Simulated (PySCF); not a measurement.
Theory: PySCF 2.14.0, delta-SCF UKS SCAN, pcX-2 on the ionised atom, pcseg-1 elsewhere, spin-free X2C. Geometries: PBE0-D3(BJ)/def2-SVP; isolated species, one conformer each. Values against the vacuum level. Spin–orbit and ligand-field terms were added within each 2p shell after the spin-free SCF.

(1) Rank by computed C 1s binding energy, lowest first.
A. C3 in `[F:1][C@@H:2]1[CH2:3][CH2:4][O:5][SiH2:6]1`
B. C4 in `[F:1][C@@H:2]1[CH2:3][C@H:4]1[O:5][SiH3:6]`
C. C2 in `[CH2:1]=[CH:2][SiH:3]1[CH2:4][CH2:5][CH2:6][CH2:7]1`
D. C5 in `[BH2:1][NH:2][BH:3][C:4]([CH3:5])([CH3:6])[CH3:7]`
E. C4 in `[CH3:1]/[C:2]([F:3])=[CH:4]/[O:5][SiH3:6]`

(2) Rank by computed Si 1s binding energy, lowest first.
A. Si3 in `[SiH3:1][Se:2][SiH2:3][O:4][GeH3:5]`
B. Silicon in `[CH]1([Ge@H]([GeH3])[SiH3])CC1`
C. Silicon in `C/C(F)=C\O[SiH3]`
D. Silicon in `C=C[SiH]1CCCC1`

(3) Rank by computed Si 2p3/2 binding energy, lowest first.
A. Silicon in `[SiH3][Ge@@H]([GeH3])[CH]1CC1`
B. Silicon in `F[C@@H]1CCO[SiH2]1`
C. Silicon in `F[C@@H]1C[C@H]1O[SiH3]`
D. Si1 in `[SiH3:1][Se:2][SiH2:3][O:4][GeH3:5]`

Answers

(1) C (289.88 eV), D (290.38 eV), A (291.12 eV), E (292.00 eV), B (292.53 eV).

The highest is bonded to O, 2 C and H, the lowest to C (double bond), H and Si; the range is 2.65 eV.

(2) D (1845.65 eV), B (1845.99 eV), A (1847.39 eV), C (1847.66 eV).

From the lowest up, the atoms are bonded to: 3 C and H (1845.65); 3 H and Ge (1845.99); O, Se and 2 H (1847.39); O and 3 H (1847.66).

(3) A (106.30 eV), D (107.09 eV), B (107.35 eV), C (107.62 eV).

From the lowest up, the atoms are bonded to: 3 H and Ge (106.30); Se and 3 H (107.09); O, C and 2 H (107.35); O and 3 H (107.62).

Cost: 8 timed runs behind this (inputs of 13 to 20 atoms) took 38 s to 1.9 min of wall time each (median 51 s), on one thread of various Arm Neoverse processors. The hosts were shared with other jobs, which can slow a run.
